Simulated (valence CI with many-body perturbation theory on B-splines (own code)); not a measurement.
**Cm89+: one-electron terms**

Computed by valence CI with perturbative core correlation (CI+MBPT): five valence electrons over a frozen Dirac-Fock core [He], radial functions for each j: 9 s, 9 p, 8 d, 6 f, 3 g, 1 h, with the one-electron correlation potential Σ1, the two-electron term Σ2, the three-electron term Σ3, Breit, model QED; selected CI, second order for the rest (own B-spline code, finite nucleus).

No measured spectrum was set against this ion. As an estimate, large intervals hold to a few tenths of a per cent, small ones and those within an open d or f shell to about a per cent. Among the levels kept, up to 1400 cm⁻¹ of a level comes from second order outside the variational space, and about a tenth of that is noise between levels of different J, which matters for small intervals.

These are the spectroscopic orbitals of the CI (the correlating ones are not listed), shaped by the core and the other valence electrons. h is the expectation value of the core's Dirac-Fock operator, without the valence repulsion; Σ1 is computed up to l = 3 at one energy for each symmetry, that of its lowest orbital but kept below the first core excitation, so for empty shells it is not the orbital's own correlation shift; Breit and QED include the response of the core.

| Orbital | h (hartree) | Σ1 (cm⁻¹) | Breit (cm⁻¹) | QED (cm⁻¹) | ⟨r⟩ (bohr) |
| --- | --- | --- | --- | --- | --- |
| 2s1/2 | -1344.4 | -1959 | 319270 | 442241 | 0.05164 |
| 3s1/2 | -572.12 | -518 | 85490 | 124787 | 0.1244 |
| 4s1/2 | -311.98 | -205 | 32866 | 50189 | 0.2309 |
| 5s1/2 | -195.46 | -101 | 16155 | 24891 | 0.3706 |
| 2p1/2 | -1333 | -6795 | 655022 | 65035 | 0.04139 |
| 3p1/2 | -569.03 | -1633 | 165846 | 13901 | 0.1149 |
| 4p1/2 | -310.74 | -633 | 62247 | 5326 | 0.2219 |
| 5p1/2 | -194.85 | -309 | 30386 | 2597 | 0.3622 |
| 2p3/2 | -1141.2 | -2505 | 155294 | 77635 | 0.05150 |
| 3p3/2 | -511.83 | -622 | 45453 | 20637 | 0.1296 |
| 4p3/2 | -286.96 | -246 | 26087 | 8348 | 0.2416 |
| 5p3/2 | -182.84 | -122 | 13170 | 4183 | 0.3867 |
| 3d3/2 | -510.84 | -262 | 5207 | 625 | 0.1087 |
| 4d3/2 | -286.55 | -118 | 2904 | 677 | 0.2212 |
| 5d3/2 | -182.63 | -61.8 | 1334 | 429 | 0.3669 |
| 3d5/2 | -496.91 | -191 | 1559 | 6034 | 0.1133 |
| 4d5/2 | -280.6 | -84.6 | 880 | 2898 | 0.2268 |
| 5d5/2 | -179.58 | -44.2 | 412 | 1556 | 0.3736 |
| 4f5/2 | -280.47 | -18.1 | 28.2 | -643 | 0.1945 |
| 5f5/2 | -179.52 | -10.5 | 23.6 | -302 | 0.3416 |
| 4f7/2 | -277.69 | -16.0 | 8.7 | 640 | 0.1974 |
| 5f7/2 | -178.09 | -9.1 | 7.3 | 356 | 0.3450 |
| 5g7/2 | -178.07 |  | 0.1 | -217 | 0.3009 |
| 5g9/2 | -177.23 |  | 0.0 | 174 | 0.3031 |

Among the shells of the start configuration 2s2 2p3, Σ1 is largest in size for 2p1/2, where it is 0.0023 % of h.

Lowest root of each symmetry, sizes in configuration state functions:

| J | Parity | Roots | Reference | Variational | Second order | Change by selected CI (cm⁻¹) | Change by second order (cm⁻¹) |
| --- | --- | --- | --- | --- | --- | --- | --- |
| 1/2 | even | 13 | 61 | 40000 | 102406 | -63066 | -60 |
| 3/2 | even | 16 | 85 | 39992 | 206698 | -62814 | -531 |
| 5/2 | even | 13 | 75 | 39993 | 265751 | -53943 | -677 |
| 7/2 | even | 5 | 40 | 39978 | 212697 | -45854 | -333 |
| 9/2 | even | 2 | 18 | 31010 | 112350 | -43494 | -18 |
| 1/2 | odd | 12 | 66 | 39993 | 102344 | -52337 | -88 |
| 3/2 | odd | 17 | 100 | 39991 | 233829 | -60860 | -266 |
| 5/2 | odd | 11 | 85 | 39992 | 304103 | -48661 | -715 |
| 7/2 | odd | 6 | 54 | 39964 | 262331 | -42740 | -581 |
| 9/2 | odd | 2 | 22 | 40000 | 182451 | -37880 | -38 |

Run time: the calculation behind this needed 2.7 min on one thread of AMD EPYC 7R43 (Zen 3). The host was shared with other jobs.
